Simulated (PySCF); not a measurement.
Vertical excitations of a molecule C4H10N, multiplicity 2 from TDA-B3LYP/def2-SVPD (PySCF), as energy in eV (oscillator strength): 4.02 (0.042), 4.91 (0.022), 5.93 (0.000), 6.06 (0.001), 6.09 (0.001), 6.22 (0.005), 6.31 (0.019), 6.50 (0.036), 6.79 (0.003), 6.85 (0.030). Geometry optimised at B3LYP-D3(BJ)/def2-SVP. Other conformers were not sampled.

Which structure fits?
A) [CH2]C(C)(C)N
B) [CH2]CN(C)C
C) CC(C)(C)[NH]
D) CC[N]CC

A, [CH2]C(C)(C)N
